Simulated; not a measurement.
Computed order of ionisation of thorium. At each step one electron was removed from each of the four highest sub-shells of the ion before, moves of one valence electron (up to charge 6) and the configuration listed by NIST were tried, and the lowest configuration was kept. Code: a radial shooting solver on a logarithmic mesh with Libxc functionals. Model: non-relativistic Kohn-Sham, PBE, spin-polarised, spherical densities, point nucleus. Open shells are filled with parallel spins first.

\begin{tabular}{lrrrrrr}
species & lowest configuration found & NIST configuration & margin to the next tried (eV) & IE (eV) & NIST IE (eV) & kind \\ \hline
Th & [Rn] 5f2 6d1 7s1 & [Rn] 6d2 7s2 lies 6.818 eV higher & 0.732 & 4.527 & 6.307 & exp. \\
Th+ & [Rn] 5f3 & differs (not computed) & 0.092 & 10.158 & 12.1 & exp. \\
Th2+ & [Rn] 5f2 & [Rn] 5f1 6d1 lies 3.137 eV higher & 3.137 & 22.001 & 18.32 & semi-emp. \\
Th3+ & [Rn] 5f1 & same & 6.637 & 35.441 & 28.65 & exp. \\
Th4+ & [Rn] & same & 11.338 & 59.551 & 58 & theory \\
Th5+ & [Hg] 6p5 & same & 14.201 & 70.917 & 69 & theory \\
Th6+ & [Hg] 6p4 & same & 14.663 & 82.468 & 82 & theory \\
Th7+ & [Hg] 6p3 & same & 15.137 & 97.722 & 95 & theory \\
Th8+ & [Hg] 6p2 & same & 12.169 & 110.22 & 118 & theory \\
Th9+ & [Hg] 6p1 & same & 13.526 & 122.81 & 133 & theory \\
Th10+ & [Hg] & same & 15.125 & 152.44 & 165 & theory \\
Th11+ & [Xe] 4f14 5d10 6s1 & same & 80.044 & 167.75 & 181 & theory \\
Th12+ & [Xe] 4f14 5d10 & same & 82.081 & 268.00 & 262 & theory \\
Th13+ & [Xe] 4f14 5d9 & same & 83.137 & 292.11 & 285 & theory \\
\end{tabular}

Reference values: NIST Atomic Spectra Database (exp. = measured, semi-emp. = semi-empirical, theory = theoretical value adopted there). Relativity is left out here, which matters for elements this heavy. Open shells are spherical and high-spin; term and fine-structure splittings are not resolved.

Cost: 15 timed runs behind this needed 0.16 to 0.21 s of wall time each (median 0.18 s), on one thread (processor not recorded).
